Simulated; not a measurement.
Reactions of `C#CCCCC`.

Isolated molecules relaxed with PBE0-D4/def2-TZVP; ΔE leaves out vibrations. CCSD(T)/CBS is the MP2 limit (def2-TZVPP, def2-QZVPP) plus CCSD(T) − MP2 in def2-TZVPP, frozen cores. This one scheme is used for every species. DFT in def2-TZVPP. For Br, Se outer-core shells are correlated without core-valence functions, which leaves a few kJ/mol of doubt a bond. Scalar relativity is left out up to krypton. One conformer a species, not always the lowest.

```tsv
reaction	ωB97M-V (kJ/mol)	r2SCAN-D4 (kJ/mol)	PBE0-D4 (kJ/mol)	ωB97X-V (kJ/mol)	CCSD(T)/CBS(def2) (kJ/mol)
`C#CCCCC` + HBr → `CCCCBr` + `C#C`	31	34	37	32	28
`C#CCCCC` + `B[SeH]` → `B[Se]CC` + `C#CCC`	0	-4	-3	1	-3
`C#CCCCC` + H–F → `C#CCCF` + `CC`	39	36	43	36	52
`C#CCCCC` + H₂S → `C#CCCS` + `CC`	10	8	8	10	11
`C#CCCCC` + CH₃SH → `C#CSC` + `CCCC`	11	1	6	11	11
```

Largest T1 diagnostic: 0.013, for `C#C`.

Wall times of runs on species here: PBE0-D4/def2-TZVP vibrational analysis (14 runs), 1.2 s to 3.1 min each. They ran on 2 to 4 threads of various AMD EPYC, Arm Neoverse and Intel Xeon processors (where recorded), plus one NVIDIA H100 GPU for 2 of the runs. Some shared hosts and GPUs; development build.
